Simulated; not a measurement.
All-electron atom: Cf73+ in [Ar] 3d7.

Calculated with a radial shooting solver on a logarithmic mesh with Libxc functionals: scalar-relativistic Kohn-Sham, LDA (Slater exchange, Perdew-Wang correlation), spin-polarised, spherical densities, finite nucleus; open shells are filled with parallel spins first (spin-orbit coupling, left out, can overturn this in heavy ions); Fermi nuclear charge, rms radius 5.84 fm (estimated from 0.836 A^(1/3) + 0.57 fm).

Energy parts (hartree):
total: -27261.5581
kinetic: 33940.7714
electron-nucleus: -64238.6033
Hartree: 3338.6481
exchange-correlation: -302.3743

Orbitals (lengths in bohr, moments of r in powers of bohr; <r^-3> diverges for s and p1/2; r(max) is where P^2 peaks; r(90%) holds 90 % of the orbital's charge):
orbital,occ.,eigenvalue (hartree),r(90%),<r^-3>,<r>,r(max)
1s up,1,-5178.579,0.0231,-,0.01240,0.007218
1s down,1,-5178.556,0.0231,-,0.01240,0.007218
2s up,1,-1152.433,0.0812,-,0.05184,0.04366
2s down,1,-1151.777,0.0812,-,0.05183,0.04364
2p up,3,-973.1070,0.0804,62940,0.04912,0.03797
2p down,3,-972.5168,0.0804,63010,0.04910,0.03796
3s up,1,-428.9206,0.191,-,0.1305,0.1221
3s down,1,-428.0928,0.191,-,0.1305,0.1222
3p up,3,-378.6686,0.200,17010,0.1344,0.1255
3p down,3,-377.8788,0.200,16970,0.1346,0.1256
3d up,5,-342.8329,0.186,1805,0.1214,0.1018
3d down,2,-341.8699,0.186,1802,0.1215,0.1019

The highest occupied level is 3d down at -9302.8 eV. The spin density at the nucleus is -328.2 e/bohr^3 (1s -76.3, 2s -683.3, 3s 431.4). Summed over all electrons, <r^2> = 0.3088 bohr^2, which gives a Langevin (diamagnetic) susceptibility term of -0.245 x 10^-6 cm^3/mol.

Timing: the calculation behind this took 0.17 s of wall time on one thread of Arm Neoverse N1. The host was shared with other jobs.
